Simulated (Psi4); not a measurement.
C2H6BO3, charge -1, singlet, geometry from GFN2-xTB (a state made from the parent by changing its charge) (a gas-phase anion, which may not be bound at this level); TPSS/STO-3G (Psi4 1.11).

Psi4 was given this input:
```
memory 2 GB

molecule {
-1 1
  C     1.86824948   -0.30632039    1.03561781
  O     0.51275757   -0.29935670    0.76905675
  B     0.12130218    0.25816684   -0.55894302
  O     0.91840150    0.70843507   -1.42542139
  O    -1.32698578    0.19609914   -0.68721976
  C    -2.07951530   -0.32537338    0.34786042
  H     2.08911709    0.29078352    1.93715027
  H     2.42340251    0.11585127    0.18763297
  H     2.22281646   -1.33601015    1.21477582
  H    -3.14001932   -0.28270707    0.05549404
  H    -1.81752326   -1.37154560    0.56559103
  H    -1.95009571    0.24153639    1.28187683
}

set basis sto-3g

energy('tpss')
print_variables()
```

The log (banner, timings and long lists left out):

```
   => Loading Basis Set <=

    Name: STO-3G
    Role: ORBITAL
    Keyword: BASIS

         ---------------------------------------------------------
                                   SCF
               by Justin Turney, Rob Parrish, Andy Simmonett
                          and Daniel G. A. Smith
                              RKS Reference
         ---------------------------------------------------------

  ==> Geometry <==

    Molecular point group: c1
    Full point group: C1

    Geometry (in Angstrom), charge = -1, multiplicity = 1:

       Center              X                  Y                   Z               Mass
    ------------   -----------------  -----------------  -----------------  -----------------
         C            1.864960486378    -0.335309915859     1.100293740984    12.000000000000
         O            0.509468576378    -0.328346225859     0.833732680984    15.994914619570
         B            0.118013186378     0.229177314141    -0.494267089016    11.009305360000
         O            0.915112506378     0.679445544141    -1.360745459016    15.994914619570
         O           -1.330274773622     0.167109614141    -0.622543829016    15.994914619570
         C           -2.082804293622    -0.354362905859     0.412536350984    12.000000000000
         H            2.085828096378     0.261793994141     2.001826200984     1.007825032230
         H            2.420113516378     0.086861744141     0.252308900984     1.007825032230
         H            2.219527466378    -1.364999675859     1.279451750984     1.007825032230
         H           -3.143308313622    -0.311696595859     0.120169970984     1.007825032230
         H           -1.820812253622    -1.400535125859     0.630266960984     1.007825032230
         H           -1.953384703622     0.212546864141     1.346552760984     1.007825032230

  Running in c1 symmetry.

  Rotational constants: A =      0.19095  B =      0.09452  C =      0.06477 [cm^-1]
  Rotational constants: A =   5724.46643  B =   2833.66743  C =   1941.79531 [MHz]
  Nuclear repulsion =  231.707098820286689

  Charge       = -1
  Multiplicity = 1
  Electrons    = 48
  Nalpha       = 24
  Nbeta        = 24

  ==> Algorithm <==

  SCF Algorithm Type is DF.
  DIIS enabled.
  MOM disabled.
  Fractional occupation disabled.
  Guess Type is SAD.
  Energy threshold   = 1.00e-06
  Density threshold  = 1.00e-06
  Integral threshold = 1.00e-12

  ==> Primary Basis <==

  Basis Set: STO-3G
    Blend: STO-3G
    Number of shells: 24
    Number of basis functions: 36
    Number of Cartesian functions: 36
    Spherical Harmonics?: true
    Max angular momentum: 1

  ==> DFT Potential <==

   => LibXC <=

    Version 7.1.2
    S. Lehtola, C. Steigemann, M. J. T. Oliveira, and M. A. L. Marques,  SoftwareX 7, 1–5 (2018) (10.1016/j.softx.2017.11.002)

   => Composite Functional: TPSS <=

    TPSS Meta-GGA XC Functional

    J. Tao, et al., Phys. Rev. Lett., 91, 146401, 2003

    Deriv               =              1
    GGA                 =           TRUE
    Meta                =           TRUE

    Exchange Hybrid     =          FALSE
    MP2 Hybrid          =          FALSE

   => Exchange Functionals <=

    1.0000   XC_MGGA_X_TPSS

   => Correlation Functionals <=

    1.0000   XC_MGGA_C_TPSS

   => LibXC Density Thresholds  <==

    XC_MGGA_C_TPSS:  1.00E-15
    XC_MGGA_X_TPSS:  1.00E-15

   => Molecular Quadrature <=

    Radial Scheme          =       TREUTLER
    Pruning Scheme         =           NONE
    Nuclear Scheme         =       TREUTLER

    Blocking Scheme        =         OCTREE
    BS radius alpha        =              1
    Pruning alpha          =              1
    Radial Points          =             75
    Spherical Points       =            302
    Total Points           =         254293
    Total Blocks           =           1957
    Max Points             =            256
    Max Functions          =             34
    Weights Tolerance      =       1.00E-15

[...]
  Using in-core AOs.

  ==> MemDFJK: Density-Fitted J/K Matrices <==

    J tasked:                   Yes
    K tasked:                    No
    wK tasked:                   No
    Algorithm:                 Core
    Schwarz Cutoff:           1E-12
    Mask sparsity (%):       1.5432
    Fitting Condition:        1E-10

   => Auxiliary Basis Set <=

  Basis Set: (STO-3G AUX)
    Blend: DEF2-UNIVERSAL-JKFIT
    Number of shells: 186
    Number of basis functions: 564
    Number of Cartesian functions: 666
    Spherical Harmonics?: true
    Max angular momentum: 4

  Minimum eigenvalue in the overlap matrix is 2.3161066669E-01.
  Reciprocal condition number of the overlap matrix is 1.0132889714E-01.
    Using symmetric orthogonalization.

  ==> Pre-Iterations <==

  SCF Guess: Superposition of Atomic Densities via on-the-fly atomic UHF (no occupation information).

   -------------------------
    Irrep   Nso     Nmo
   -------------------------
     A         36      36
   -------------------------
    Total      36      36
   -------------------------

  ==> Iterations <==

                           Total Energy        Delta E     RMS |[F,P]|

   @DF-RKS iter SAD:  -323.66335785603837   -3.23663e+02   0.00000e+00
   @DF-RKS iter   1:  -325.90997983034413   -2.24662e+00   1.17855e-02 ADIIS/DIIS
   @DF-RKS iter   2:  -325.08205849383330    8.27921e-01   3.68803e-02 ADIIS/DIIS
   @DF-RKS iter   3:  -326.02269520634462   -9.40637e-01   5.30185e-03 ADIIS/DIIS
   @DF-RKS iter   4:  -326.04276684308508   -2.00716e-02   1.74443e-03 ADIIS/DIIS
   @DF-RKS iter   5:  -326.04512848850493   -2.36165e-03   6.83726e-05 DIIS
   @DF-RKS iter   6:  -326.04513173031961   -3.24181e-06   2.36097e-05 DIIS
   @DF-RKS iter   7:  -326.04513218147576   -4.51156e-07   7.53382e-06 DIIS
   @DF-RKS iter   8:  -326.04513222620005   -4.47243e-08   1.54211e-06 DIIS
   @DF-RKS iter   9:  -326.04513222814086   -1.94080e-09   3.47621e-07 DIIS
  Energy and wave function converged.

  ==> Post-Iterations <==

   Electrons on quadrature grid:
      Ntotal   =   47.9999795162 ; deviation = -2.048e-05

    Orbital Energies [Eh]
    ---------------------

    Doubly Occupied:

[...]
    Virtual:

[...]
    Final Occupation by Irrep:
              A
    DOCC [    24 ]
    NA   [    24 ]
    NB   [    24 ]

  @DF-RKS Final Energy:  -326.04513222814086

   => Energetics <=

    Nuclear Repulsion Energy =            231.7070988202866886
    One-Electron Energy =                -920.4140831781415955
    Two-Electron Energy =                 406.4556276677019468
    DFT Exchange-Correlation Energy =     -43.7937755379878766
    Empirical Dispersion Energy =           0.0000000000000000
    VV10 Nonlocal Energy =                  0.0000000000000000
    Total Energy =                       -326.0451322281408579

Computation Completed

Properties will be evaluated at   0.000000,   0.000000,   0.000000 [a0]

Properties computed using the SCF density matrix

 Multipole Moments:

 ------------------------------------------------------------------------------------
     Multipole            Electronic (a.u.)      Nuclear  (a.u.)        Total (a.u.)
 ------------------------------------------------------------------------------------

 L = 1.  Multiply by 2.5417464519 to convert [e a0] to [Debye]
 Dipole X            :         -0.0740471           -0.2921188           -0.3661659
 Dipole Y            :          2.1243340           -2.5747664           -0.4504324
 Dipole Z            :         -4.7977238            5.7443305            0.9466067
 Magnitude           :                                                    1.1104193

 ------------------------------------------------------------------------------------

  Variable Map:
  ----------------------------------------------------------------------------
[...]
  Array Variable Map:
  ----------------------------------------------------------------------------
[...]
[...]
```
